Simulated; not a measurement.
A set of 12 reactions (silylene extrusion), with CCSD(T)/CBS values in kJ/mol:

```tsv
reaction	ΔE
`N[SiH](F)CO` → `N[Si]F` + CH₃OH	125.5
`C[SiH2]N[SiH2]F` → `N[SiH2]F` + `C[SiH]`	293.6
`CC[SiH](N)[SiH3]` → `CC[Si]N` + SiH₄	151.3
`C[SiH](F)N[SiH2]O` → `CN[SiH2]O` + `F[SiH]`	379.0
`C[SiH2]SSC` → `CSSC` + `[SiH2]`	341.1
`C[SiH](N)[GaH2]` → `[CH3][GaH2]` + `N[SiH]`	171.1
`CB[SiH2][SiH2]Cl` → `CB[SiH2]Cl` + `[SiH2]`	246.3
`C[SiH2]B(C)C` → `CBC` + `C[SiH]`	212.3
`S[SiH2]C[SeH]` → `C[SeH]` + `[SiH]S`	163.6
`CO[Si](C)(N)F` → `COC` + `N[Si]F`	343.4
`F[Si](F)(Cl)[SiH2]Cl` → `F[Si]F` + `Cl[SiH2]Cl`	135.9
`[SiH3]C=[Se]` → `C=[Se]` + `[SiH2]`	238.1
```

Calculated with an electronic-structure code (gas phase, PBE0-D4/def2-TZVP geometries, no zero-point term in ΔE). CBS: MP2 limit from def2 TZ/QZ plus the TZ coupled-cluster correction, frozen cores. This one scheme is used for every species. DFT in def2-TZVPP. B3LYP here is the variant with VWN-RPA as its local correlation; programs differ in this. For Ga, Se outer-core shells are correlated without core-valence functions, which leaves a few kJ/mol of doubt a bond. Scalar relativity is left out up to krypton. Each species was taken in one conformer, which may not be the lowest.

Give the mean, mean absolute and largest difference (level minus CCSD(T)/CBS, kJ/mol) for: PBE-D4, r2SCAN-D4, PBE0-D4, ωB97X-V, B2PLYP, PBE, PBE0, B3LYP, HF/def2-TZVPP, MP2/def2-TZVPP, SCS-MP2/def2-TZVPP, CCSD(T)/def2-TZVPP, MP2/def2-QZVPP, SCS-MP2/def2-QZVPP. (An estimate is asked.)

The calculation gave: 
```json
{"level": "PBE-D4", "mean": "-2.0", "mean absolute": "9.7", "largest": "-25.6"}
{"level": "r2SCAN-D4", "mean": "16.2", "mean absolute": "16.2", "largest": "25.7"}
{"level": "PBE0-D4", "mean": "10.1", "mean absolute": "10.6", "largest": "21.5"}
{"level": "ωB97X-V", "mean": "7.3", "mean absolute": "7.4", "largest": "10.4"}
{"level": "B2PLYP", "mean": "-10.7", "mean absolute": "10.7", "largest": "-15.1"}
{"level": "PBE", "mean": "-12.4", "mean absolute": "13.6", "largest": "-37.6"}
{"level": "PBE0", "mean": "0.8", "mean absolute": "6.6", "largest": "-13.1"}
{"level": "B3LYP", "mean": "-24.1", "mean absolute": "24.1", "largest": "-34.0"}
{"level": "HF/def2-TZVPP", "mean": "-17.8", "mean absolute": "17.8", "largest": "-34.9"}
{"level": "MP2/def2-TZVPP", "mean": "9.9", "mean absolute": "9.9", "largest": "15.6"}
{"level": "SCS-MP2/def2-TZVPP", "mean": "-2.1", "mean absolute": "3.5", "largest": "-6.7"}
{"level": "CCSD(T)/def2-TZVPP", "mean": "-6.4", "mean absolute": "6.4", "largest": "-8.8"}
{"level": "MP2/def2-QZVPP", "mean": "13.5", "mean absolute": "13.5", "largest": "20.7"}
{"level": "SCS-MP2/def2-QZVPP", "mean": "1.9", "mean absolute": "3.5", "largest": "7.8"}
```

The largest T1 diagnostic in the set is 0.016, for `[SiH]S` (customary mark 0.02).

CCSD(T)/CBS is a level of theory with its own doubt, and the functionals carry their triple-zeta basis error, so these figures describe this set and don't rank the functionals.

Wall-clock times of runs on species here (3 to 16 atoms): PBE0-D4/def2-TZVPP single point (32 runs), 0.25 to 9.5 s each on 2 to 4 threads, plus one NVIDIA H100 GPU for 4 of the runs; r2SCAN-D4/def2-TZVPP single point (32 runs), 0.55 to 15 s each on 2 to 4 threads, plus one NVIDIA H100 GPU for 4 of the runs; wB97X-V/def2-TZVPP single point (32 runs), 0.7 to 23 s each on 2 to 4 threads, plus one NVIDIA H100 GPU for 4 of the runs; PBE0-D4/def2-TZVP relaxation (32 runs), 1.3 s to 1.9 min each on 2 to 4 threads, plus one NVIDIA H100 GPU for 4 of the runs; MP2/def2-QZVPP single point (22 runs), 3.9 to 77 s each on 2 to 4 threads, plus one NVIDIA H100 GPU for 4 of the runs; PBE0-D4/def2-TZVP vibrational analysis (26 runs), 0.9 s to 9.3 min each on 2 to 4 threads, plus one NVIDIA H100 GPU for 2 of the runs. They ran on various AMD EPYC, Arm Neoverse and Intel Xeon processors (where recorded). Some hosts and some GPUs were shared with other jobs. The program was a development build.
